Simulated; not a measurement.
Two members of one family (Series MoF5X), computed with an electronic-structure code in the gas phase; def2 core potentials for Mo, no spin–orbit coupling. The two geometries come from different levels. Binding counts from free atoms in the multiplicity of their measured ground term, without zero-point energy. Names give formal oxidation states. A dash marks a value that wasn't run or was left out as unsound. The structures are stationary points that may keep the symmetry of their start. Remarks come from the PBE and PBE0 runs and from stability tests at other levels; not every state was tested. HOMO above LUMO (over both spins in singlets and doublets, within one spin in higher multiplets; at PBE or PBE0), or a gap under 0.15 eV within one spin, warns that the state may not be the lowest or that an electron is smeared out.

First: Mo(OH)F5 (singlet, charge 0, r2SCAN-D4/def2-SVP geometry).

Cartesian coordinates in Å:
```
Mo -0.1753 -0.2552 -0.0534
O 0.7768 1.2909 -0.2609
H 1.3091 1.9764 0.1716
F -1.0786 -1.7963 0.3758
F -0.8304 -0.2466 -1.7660
F 0.4633 -0.3199 1.6811
F -1.6773 0.6618 0.4896
F 1.2124 -1.3110 -0.6378
```

```
              level  HOMO (eV)  LUMO (eV)  gap (eV)  vertical IE (eV)  vertical triplet (eV)  binding per atom (eV)
   PBE-D4/def2-TZVP      -9.54      -5.57      3.97             12.81                   4.08                   4.33
  PBE-D4/def2-TZVPD      -9.52      -5.56      3.96                 –                      –                   4.32
r2SCAN-D4/def2-TZVP     -10.05      -5.76      4.29                 –                   4.04                   4.10
   PBE0-D4/def2-SVP     -11.49      -5.22      6.26                 –                      –                   3.98
  PBE0-D4/def2-TZVP     -11.49      -5.17      6.33             13.56                   3.91                   3.88
```

Metal–donor distances: 1 × O 1.83 Å, 5 × F 1.83 to 1.85 Å. Remarks: gap within one spin near zero at PBE or PBE0 (+1 doublet).

Second: Mo(NCO)F5 (singlet, charge 0, PBE-D4/def2-SVP geometry).

```xyz
9

Mo    0.3455   -0.1161    0.7422
N    -0.4589    0.1530   -0.9958
C    -0.9740    0.3259   -2.0938
O    -1.4665    0.4920   -3.1465
F     1.1157   -0.3723    2.4080
F    -0.5850   -1.7010    0.9643
F     1.3040    1.4592    0.5780
F    -1.0337    0.8089    1.5601
F     1.7529   -1.0496   -0.0166
```

What does the change do? Estimate second minus first.


```csv
level,Δ HOMO (eV),Δ LUMO (eV),Δ gap (eV),Δ vertical IE (eV),Δ vertical triplet (eV),Δ binding per atom (eV)
PBE-D4/def2-TZVP,0.62,-0.47,-1.09,-0.86,-0.96,0.64
PBE-D4/def2-TZVPD,0.62,-0.47,-1.09,–,–,0.64
r2SCAN-D4/def2-TZVP,0.73,-0.48,-1.21,–,-1.03,0.55
PBE0-D4/def2-SVP,1.02,-0.57,-1.59,–,–,0.60
PBE0-D4/def2-TZVP,1.05,-0.60,-1.64,-1.24,-1.15,0.59
```

Metal–donor distances: 1 × N 1.93 Å, 5 × F 1.85 Å.

Cost: 24 timed runs behind this (inputs of 8 to 9 atoms) took 1.7 to 51 s of wall time each (median 12 s), on 2 to 4 threads of AMD EPYC 7R13 or Arm Neoverse V1, plus one NVIDIA H100 GPU for 10 of the runs. Among them: PBE0-D4/def2-SVP single point (2 runs, 8 to 9 atoms), 1.7 to 3.3 s each on 2 to 4 threads; PBE-D4/def2-SVP relaxation (9 atoms), 9.5 s on 2 threads; r2SCAN-D4/def2-TZVP single point (4 runs, 8 to 9 atoms), 4.9 to 31 s each on 2 to 4 threads, plus one NVIDIA H100 GPU for 2 of the runs; r2SCAN-D4/def2-SVP relaxation (8 atoms), 51 s on 4 threads. Each time covers all that its run computed. The hosts and some GPUs were shared, so the times are rough. The program was a development build.
